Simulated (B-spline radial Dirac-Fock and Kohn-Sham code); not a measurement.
# Two-hole binding energies of Hs⁴⁺

System: the Hs⁴⁺ ion, configuration 1s2 2s2 2p6 3s2 3p6 3d10 4s2 4p6 4d10 4f14 5s2 5p6 5d10 5f14 6s2 6p6 6d4 (predicted ground configuration).

Input file task.json (cfg lists n, l and occupation; rrms is the nuclear radius in fm):

```json
{"items": [{
  "Z": 108,
  "q": 4,
  "cfg": [[1, 0, 2], [2, 0, 2], [2, 1, 6], [3, 0, 2], [3, 1, 6], [3, 2, 10], [4, 0, 2], [4, 1, 6], [4, 2, 10], [4, 3, 14], [5, 0, 2], [5, 1, 6], [5, 2, 10], [5, 3, 14], [6, 0, 2], [6, 1, 6], [6, 2, 4]],
  "A": 269,
  "rrms": 5.9666,
  "do": ["binding", "quiet", "double"]
}]}
```

Command: `python xray_run.py task.json out`

These are calculated numbers from an atomic code on a B-spline grid; the model is multi-electron Dirac-Fock with separately optimised hole states, Breit and Lamb-shift corrections added in first order. U is the two-hole binding energy less the two single-hole energies, the effective repulsion of the holes after relaxation. Each two-hole energy is an average over J within one jj subconfiguration.

| holes | E(a) (eV) | E(b) (eV) | E(ab) (eV) | U (eV) |
| --- | --- | --- | --- | --- |
| 1s⁻¹ 3d3/2⁻¹ | 173082.7 | 6005.5 | 179271.5 | 183.3 |
| 2s⁻² | 34816.6 | 34816.6 | 70077.4 | 444.3 |
| 2p3/2⁻² | 25041.4 | 25041.4 | 50468.3 | 385.5 |
| 2s⁻¹ 3p1/2⁻¹ | 34816.6 | 8856.1 | 43868.2 | 195.5 |
| 2p1/2⁻¹ 3p3/2⁻¹ | 33758.9 | 6751.6 | 40677.0 | 166.5 |
| 2p3/2⁻¹ 3d3/2⁻¹ | 25041.4 | 6005.5 | 31225.2 | 178.2 |
| 3p3/2⁻² | 6751.6 | 6751.6 | 13610.7 | 107.6 |
| 3d3/2⁻² | 6005.5 | 6005.5 | 12142.7 | 131.7 |
| 3d5/2⁻² | 5632.9 | 5632.9 | 11389.8 | 124.0 |
| 4d3/2⁻¹ 4d5/2⁻¹ | 1493.1 | 1393.2 | 2933.9 | 47.7 |
| 4d5/2⁻² | 1393.2 | 1393.2 | 2832.6 | 46.3 |
| 4f5/2⁻² | 916.0 | 916.0 | 1882.4 | 50.3 |
| 4f7/2⁻² | 887.9 | 887.9 | 1825.7 | 49.9 |
| 5d5/2⁻² | 273.9 | 273.9 | ? | ? |

Question: Give the missing two-hole energy and U.

Answer: E(ab) = 572.2 eV and U = 24.3 eV.
